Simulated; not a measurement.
Reactions of CH$_{5}$FOSSi (`CS[SiH](O)F`).

Gas-phase electronic energies from the program, PBE0-D4/def2-TZVP geometries. CBS: MP2 limit from def2 TZ/QZ plus the TZ coupled-cluster correction, frozen cores. This one scheme is used for every species. Elements past krypton have def2 core potentials. For Ta outer-core shells are correlated without core-valence functions, which leaves a few kJ/mol of doubt a bond. One conformer a species, not always the lowest.

Order these by ΔE at CCSD(T)/CBS, lowest first. (An estimate is asked.)
A. `CS[SiH](O)F` + `CBOC(=O)O` → `CBO[SiH](O)F` + `CSC(=O)O`
B. `CS[SiH](O)F` + `[OH][Ta]([OH])([OH])([Cl])[Cl]` → `CS[SiH](F)Cl` + `[OH][Ta]([OH])([OH])([OH])[Cl]`
C. `CS[SiH](O)F` + `[CH3][Al]([CH3])[Cl]` → `[CH3][Al]([Cl])[SiH](O)F` + `CSC`
D. `CS[SiH](O)F` + CH₄ → `C[SiH](O)F` + CH₃SH
E. `CS[SiH](O)F` + `BC(O)[SiH3]` → `CS[SiH](O)O` + `BC(F)[SiH3]`
F. `CS[SiH](O)F` + `BN[SiH2][SiH3]` → `BN(C)[SiH2][SiH3]` + `O[SiH](F)S`
G. `CS[SiH](O)F` + `[NH2][Al]([OH])[SiH3]` → `CS[SiH](N)F` + `[OH][Al]([OH])[SiH3]`

A (-65.5 kJ/mol), G (-5.6 kJ/mol), F (+15.7 kJ/mol), B (+26.3 kJ/mol), E (+44.1 kJ/mol), D (+63.6 kJ/mol), C (+134.0 kJ/mol).

Largest T1 diagnostic: 0.018, for `[OH][Ta]([OH])([OH])([OH])[Cl]`.

Wall times of runs on species here: PBE0-D4/def2-TZVP vibrational analysis (15 runs), 1.7 s to 4.5 min each. They ran on 2 to 8 threads of various Arm Neoverse and Intel Xeon processors (where recorded). Some shared hosts; development build.
